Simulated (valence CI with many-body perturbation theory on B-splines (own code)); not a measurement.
Results of a calculation; reference values are marked as such.
## Ladder of approximations for Fm⁶⁷⁺

Method: valence CI with perturbative core correlation (CI+MBPT): five valence electrons over a frozen Dirac-Fock core [Ar] 3d10, radial functions for each j: 9 s, 9 p, 8 d, 6 f, 3 g, 1 h, with the one-electron correlation potential Σ1 (screened to all orders), the two-electron term Σ2, the three-electron term Σ3, Breit, model QED; selected single and double excitations, second order for the rest (own B-spline code, finite nucleus).

No measured spectrum was set against this ion. As an estimate, large intervals hold to a few tenths of a per cent, small ones and those within an open d or f shell to about a per cent. Among the levels kept, up to 540 cm⁻¹ of a level comes from second order outside the variational space, and about a tenth of that is noise between levels of different J, which matters for small intervals.

Each rung adds one term. CI alone is the Dirac-Coulomb CI over the frozen core; QED comes last and gives the full result, which names the levels. Energies are above (4s^2 4p1/2^2 4p3/2) J=3/2 on the same rung, in eV.

Levels are named by their leading jj configuration (3d3/2^4 stands for four electrons in 3d with j = 3/2), which in mixed levels can hold well under half, so a name can repeat and another be missing. Letters in brackets count levels of one name in rising energy.

```
                             Level  CI alone
        (4s^2 4p1/2^2 4d3/2) J=3/2    253.07
        (4s^2 4p1/2^2 4d5/2) J=5/2    363.25
        (4s^2 4p1/2 4p3/2^2) J=3/2    485.70
        (4s^2 4p1/2 4p3/2^2) J=5/2    493.82
        (4s^2 4p1/2 4p3/2^2) J=1/2    504.47
        (4s^2 4p1/2^2 4f5/2) J=5/2    636.72
        (4s 4p1/2^2 4p3/2^2) J=5/2    661.50
        (4s^2 4p1/2^2 4f7/2) J=7/2    671.17
        (4s 4p1/2^2 4p3/2^2) J=1/2    685.43
        (4s 4p1/2^2 4p3/2^2) J=3/2    687.67
(4s^2 4p1/2 4p3/2 4d3/2) J=5/2 [a]    737.02
(4s^2 4p1/2 4p3/2 4d3/2) J=3/2 [a]    738.52
(4s^2 4p1/2 4p3/2 4d3/2) J=1/2 [a]    738.33
    (4s^2 4p1/2 4p3/2 4d3/2) J=7/2    745.85
(4s^2 4p1/2 4p3/2 4d3/2) J=5/2 [b]    769.60
(4s^2 4p1/2 4p3/2 4d3/2) J=3/2 [b]    773.60
```

(1) What do these energies become with core correlation, Breit and QED?

(2) How does the ionisation energy move along the ladder, and which term matters most?

Results:

(1) (4s^2 4p1/2^2 4d3/2) J=3/2 250.84 (-2.228); (4s^2 4p1/2^2 4d5/2) J=5/2 359.24 (-4.008); (4s^2 4p1/2 4p3/2^2) J=3/2 481.84 (-3.867); (4s^2 4p1/2 4p3/2^2) J=5/2 489.66 (-4.159); (4s^2 4p1/2 4p3/2^2) J=1/2 500.42 (-4.050); (4s^2 4p1/2^2 4f5/2) J=5/2 631.35 (-5.372); (4s 4p1/2^2 4p3/2^2) J=5/2 656.71 (-4.794); (4s^2 4p1/2^2 4f7/2) J=7/2 664.99 (-6.182); (4s 4p1/2^2 4p3/2^2) J=1/2 680.35 (-5.074); (4s 4p1/2^2 4p3/2^2) J=3/2 682.17 (-5.500); (4s^2 4p1/2 4p3/2 4d3/2) J=5/2 [a] 730.75 (-6.271); (4s^2 4p1/2 4p3/2 4d3/2) J=3/2 [a] 732.25 (-6.273); (4s^2 4p1/2 4p3/2 4d3/2) J=1/2 [a] 732.26 (-6.065); (4s^2 4p1/2 4p3/2 4d3/2) J=7/2 739.29 (-6.556); (4s^2 4p1/2 4p3/2 4d3/2) J=5/2 [b] 762.16 (-7.440); (4s^2 4p1/2 4p3/2 4d3/2) J=3/2 [b] 765.90 (-7.705).

(2) CI alone 4844.2, + Σ1 4845.9, + Σ2 4846.6, + Σ3 4846.2, + Breit 4841.5, + QED 4840.7 eV. The largest step is Breit, -4.7 eV. NIST lists 4840 ± 40 eV (theoretical).

Time and hardware: the calculation behind this took 3.4 min of wall time on one thread of Arm Neoverse V2. The host was shared with other jobs, which can slow a run.
